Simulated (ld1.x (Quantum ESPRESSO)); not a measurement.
## How hard is this strontium TM potential?

```json
{
 "Element": "Sr (Z = 38)",
 "Generator": "ld1.x (Quantum ESPRESSO) 7.5",
 "Type": "norm-conserving Troullier–Martins (Kleinman–Bylander form)",
 "Functional": "PBE",
 "Relativity": "scalar-relativistic",
 "Frozen core": "[Ar] 3d10",
 "Valence charge": "10",
 "Reference configuration": "4s2 4p6 4d0 5s1 5p0 (charge +1)",
 "Partial waves": "4s (bound): rc 1.45 bohr; 4d (bound, empty): rc 3.55 bohr; 4f channel at 0.2 Ry: rc 3.35 bohr; 4p (bound): rc 2.40 bohr",
 "Local potential": "the p channel",
 "Core correction": "a·sin(br)/r model core inside 1.25 bohr"
}
```

Occupied shells without a wave of their own: 5s. They enter only through the test configuration that unscreens the potential, and ld1.x also counts them in the model core charge.

The pseudo-atom Hamiltonian at the reference potential is diagonalised in spherical Bessel functions j_l(qr) that vanish at 20 bohr, with q² up to the cutoff. All-electron valence levels (Ry): 4s -3.4714, 5s -0.6136, 4d -0.4990, 4p -2.1398, 5p -0.3986.

**Question.** How do the lowest levels (Ry) of each channel move with the cutoff, and are there ghosts?

**Answer.**

```json
{"cutoff (Ry)": "8", "s #1": "-2.8811", "s #2": "-0.5205", "s #3": "-0.1739", "d #1": "-0.4642", "d #2": "-0.1473", "f #1": "-0.0821", "p #1": "-2.0289", "p #2": "-0.3830", "Σ f·Δε (mRy)": "1946.4"}
{"cutoff (Ry)": "18", "s #1": "-3.3842", "s #2": "-0.6011", "s #3": "-0.1979", "d #1": "-0.4990", "d #2": "-0.1539", "f #1": "-0.0822", "p #1": "-2.1395", "p #2": "-0.4037", "Σ f·Δε (mRy)": "196.0"}
{"cutoff (Ry)": "35", "s #1": "-3.4542", "s #2": "-0.6172", "s #3": "-0.2027", "d #1": "-0.4990", "d #2": "-0.1539", "f #1": "-0.0822", "p #1": "-2.1398", "p #2": "-0.4039", "Σ f·Δε (mRy)": "38.0"}
{"cutoff (Ry)": "55", "s #1": "-3.4663", "s #2": "-0.6196", "s #3": "-0.2034", "d #1": "-0.4990", "d #2": "-0.1539", "f #1": "-0.0822", "p #1": "-2.1398", "p #2": "-0.4039", "Σ f·Δε (mRy)": "11.3"}
{"cutoff (Ry)": "90", "s #1": "-3.4708", "s #2": "-0.6205", "s #3": "-0.2037", "d #1": "-0.4990", "d #2": "-0.1539", "f #1": "-0.0822", "p #1": "-2.1398", "p #2": "-0.4039", "Σ f·Δε (mRy)": "1.5"}
{"cutoff (Ry)": "140", "s #1": "-3.4714", "s #2": "-0.6207", "s #3": "-0.2037", "d #1": "-0.4990", "d #2": "-0.1539", "f #1": "-0.0822", "p #1": "-2.1398", "p #2": "-0.4039", "Σ f·Δε (mRy)": "0.1"}
{"cutoff (Ry)": "400", "s #1": "-3.4714", "s #2": "-0.6207", "s #3": "-0.2037", "d #1": "-0.4990", "d #2": "-0.1539", "f #1": "-0.0822", "p #1": "-2.1398", "p #2": "-0.4039", "Σ f·Δε (mRy)": "0.0"}
```

Result: no extra level below or beside the all-electron valence levels (s, d, f, p tested); 10 mRy is reached at 60 Ry and 1 mRy at 110 Ry.

ld1.x takes every shell without a wave as core, so the model core holds the 5s electrons as well and exchange and correlation see them twice. This cancels in the reference configuration, but the file is broken for other ones, and its errors say nothing about a proper core correction.

The run behind this took 2.6 s of wall time on one thread (processor not recorded).
